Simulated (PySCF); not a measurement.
# Telling isomers of C8H11P apart by NMR

PySCF 2.14 calculation with GFN2-xTB structure and GIAO PBE0/pcSseg-1 shieldings; a single conformation, no relativistic terms, equivalent nuclei averaged, no solvent model.

Scale: TMS for $^{1}$H (σ = 31.72 ppm), $^{13}$C (σ = 186.93 ppm) (reference shieldings calculated alike). Splittings of carbon signals by F and P are missing where no couplings were computed. Where no couplings were computed, multiplicities follow the n + 1 count of equivalent neighbours, and m marks all less simple cases (inequivalent or close neighbours, rings, F or P nearby). Shifts are as computed. Against solution values, carbons near 30 ppm lie about +3 ppm off and those near 130 ppm about +5 ppm. Of 1211 compounds with measured shifts, 218 miss one by over three times the rms of a fit or turn the order of signals round; such compounds aren't used in these exercises.

(1) Tabulate the signals of `Cc1cpcc(C)c1C`, `CC(C)c1cccpc1`, `CC(C)c1ccpcc1`, `CPc1ccccc1C`, `CCc1cpccc1C`, `CCc1ccpc(C)c1` and their relative energies.

(2) What is the quickest way to tell Cc1cpcc(C)c1C from CCc1ccpc(C)c1?

(3) What is the quickest way to tell CC(C)c1cccpc1 from CPc1ccccc1C?

(4) What is the quickest way to tell CC(C)c1cccpc1 from CCc1cpccc1C?

Answers

(1) 
```tsv
SMILES	carbon types	δC	δH	E rel. (kcal/mol)
Cc1cpcc(C)c1C	3×C 2×CH 3×CH3	163.9, 146.9, 141.5, 28.6, 19.4	8.86 (m, 2H), 2.59 (s, 6H), 2.37 (s, 3H)	1.1
CC(C)c1cccpc1	1×C 5×CH 2×CH3	162.3, 160.7, 159.8, 139.5, 134.9, 42.7, 27.0	9.15 (m, 1H), 9.05 (m, 1H), 8.14 (m, 1H), 7.60 (m, 1H), 2.68 (sept, 1H), 1.34 (d, 6H)	2.8
CC(C)c1ccpcc1	1×C 5×CH 2×CH3	166.0, 155.9, 137.7, 42.4, 27.0	9.23 (m, 2H), 8.10 (m, 2H), 2.75 (sept, 1H), 1.33 (d, 6H)	2.9
CPc1ccccc1C	2×C 4×CH 2×CH3	146.1, 145.8, 140.7, 134.7, 134.5, 131.6, 22.7, 11.9	7.90 (m, 1H), 7.54 (m, 1H), 7.48 (m, 1H), 7.38 (m, 1H), 4.08 (m, 1H), 2.73 (s, 3H), 1.25 (m, 3H)	0.0
CCc1cpccc1C	2×C 3×CH 1×CH2 2×CH3	165.2, 163.1, 154.1, 141.8, 141.2, 34.6, 25.0, 19.2	8.98 (m, 1H), 8.97 (m, 1H), 8.05 (m, 1H), 2.80 (q, 2H), 2.61 (s, 3H), 1.23 (t, 3H)	2.0
CCc1ccpc(C)c1	2×C 3×CH 1×CH2 2×CH3	180.9, 166.0, 152.5, 140.0, 136.4, 37.5, 27.7, 22.4	9.05 (m, 1H), 7.98 (m, 1H), 7.86 (m, 1H), 2.91 (m, 3H), 2.76 (q, 2H), 1.24 (t, 3H)	1.1
```

Energies are electronic energies at PBE0/pcSseg-1 on these geometries, without zero-point or thermal terms, each for the one conformer computed, which needn't be the lowest.

(2) Count the carbon signals: 5 against 8. The first has a substituted aromatic carbon (C) at 141.5 ppm, the second an sp3 CH2 on an aromatic ring at 37.5 ppm. Their most deshielded carbons lie at 163.9 and 180.9 ppm.

(3) Count the carbon signals: 7 against 8. The first has an sp3 CH on an aromatic ring at 42.7 ppm, the second a methyl carbon bonded to P (CH3) at 11.9 ppm. Their most deshielded carbons lie at 162.3 and 146.1 ppm. In the proton spectra the most deshielded non-exchanging signals are 9.15 (m, 1H) and 7.90 (m, 1H).

(4) Count the carbon signals: 7 against 8. The first has an sp3 CH on an aromatic ring at 42.7 ppm, the second an sp3 CH2 on an aromatic ring at 34.6 ppm. Their most deshielded carbons lie at 162.3 and 165.2 ppm.

Time and hardware: 6 timed runs behind this (PBE0/pcSseg-1 NMR shielding; inputs of 20 atoms) took 35 s to 2.1 min of wall time each (median 43 s), on one thread of various Arm Neoverse and Intel Xeon processors (where recorded). Some hosts were shared, so the times are rough.
